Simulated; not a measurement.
Question: The mean radii <r> (bohr) of the occupied orbitals of an atom or ion are listed with their occupations. All-electron calculation, scalar-relativistic Kohn-Sham, r2SCAN, spin-polarised, spherical densities, finite nucleus; meta-GGA in the generalised Kohn-Sham scheme; Fermi nuclear charge, rms radius of each element as measured or else 0.836 A^(1/3) + 0.57 fm. Program: a radial shooting solver on a logarithmic mesh with Libxc functionals.

orbital  occ.      <r>
1s down     1  0.01388
1s up       1  0.01388
2s up       1  0.05826
2s down     1  0.05826
2p up       3  0.05413
2p down     3  0.05413
3s up       1   0.1502
3s down     1   0.1502
3p up       3   0.1542
3p down     3   0.1542
3d up       5   0.1403
3d down     5   0.1403
4s up       1   0.3258
4s down     1   0.3259
4p up       3   0.3502
4p down     3   0.3502
4d up       5   0.3640
4d down     5   0.3641
4f up       7   0.3624
4f down     7   0.3623
5s up       1   0.6844
5s down     1   0.6836
5p up       3   0.7694
5p down     3   0.7681
5d up       5   0.9079
5d down     5   0.9061
6s up       1    1.517
6s down     1    1.521
6p up       3    1.865
6p down     3    1.867
7s up       1    4.073
7s down     1    4.362
6d up       1    3.230
5f up       2    1.605

Name the element and its charge. Open shells, if any, are filled with parallel spins first.

Answer: Z = 91, protactinium, charge 0: Pa in [Rn] 5f2 6d1 7s2. The 1s radius gives Z: for a bare nucleus <r> = (2 gamma + 1)/(2Z) with gamma = sqrt(1 - (Z/c)^2), 0.01371 bohr for Z = 91, and screening makes it slightly larger (0.01388 here). The occupations add up to 91, and the charge is Z minus that.

Run time: the calculation behind this took 0.3 s of wall time on one thread (processor not recorded).
